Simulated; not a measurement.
All-electron atom: Lr3+ in [Rn] 5f12 6d0.5 7s1.5 (fractional occupations, a model configuration).

Method: scalar-relativistic Kohn-Sham, PBE, spin-unpolarised, spherical densities, finite nucleus; Fermi nuclear charge, rms radius 5.95 fm (estimated from 0.836 A^(1/3) + 0.57 fm); computed with a radial shooting solver on a logarithmic mesh with Libxc functionals.

Energy parts (eV):
total: -1020133.42
kinetic: 1268119.68
electron-nucleus: -2641519.76
Hartree: 369056.74
exchange-correlation: -15790.08

Orbitals (lengths in bohr, moments of r in powers of bohr; r(90%) holds 90 % of the orbital's charge):
| orbital | occ. | eigenvalue (eV) | <1/r> | <r> | r(90%) | <r^4> |
|---|---|---|---|---|---|---|
| 1s | 2 | -153790.0 | 153.0 | 0.01143 | 0.0215 | 1.044e-07 |
| 2s | 2 | -30126.51 | 36.15 | 0.04791 | 0.0753 | 0.00001344 |
| 2p | 6 | -23872.75 | 27.99 | 0.04633 | 0.0761 | 0.00001403 |
| 3s | 2 | -7902.653 | 13.14 | 0.1241 | 0.183 | 0.0004733 |
| 3p | 6 | -6209.357 | 10.90 | 0.1312 | 0.196 | 0.0006258 |
| 3d | 10 | -4991.019 | 9.952 | 0.1201 | 0.186 | 0.0004930 |
| 4s | 2 | -2171.374 | 5.762 | 0.2658 | 0.380 | 0.009058 |
| 4p | 6 | -1621.000 | 4.889 | 0.2917 | 0.420 | 0.01349 |
| 4d | 10 | -1156.586 | 4.402 | 0.3012 | 0.444 | 0.01649 |
| 4f | 14 | -696.2160 | 4.060 | 0.2896 | 0.443 | 0.01618 |
| 5s | 2 | -540.4443 | 2.687 | 0.5349 | 0.753 | 0.1424 |
| 5p | 6 | -362.0334 | 2.264 | 0.6092 | 0.864 | 0.2455 |
| 5d | 10 | -200.1152 | 1.913 | 0.6982 | 1.01 | 0.4551 |
| 6s | 2 | -108.5283 | 1.166 | 1.146 | 1.62 | 3.048 |
| 6p | 6 | -64.8192 | 0.9100 | 1.425 | 2.04 | 7.559 |
| 5f | 12 | -51.5832 | 1.407 | 0.9318 | 1.45 | 1.973 |
| 6d | 0.5 | -29.2483 | 0.6175 | 2.046 | 3.03 | 35.52 |
| 7s | 1.5 | -29.1664 | 0.4760 | 2.662 | 3.76 | 86.87 |

The highest occupied level is 7s at -29.166 eV. The density falls to 0.001 e/bohr^3 at r = 3.98 bohr. The electron density at the nucleus is 1.782e+07 e/bohr^3 (large components only).

The calculation behind this took 0.15 s (wall time) on one thread (processor not recorded).
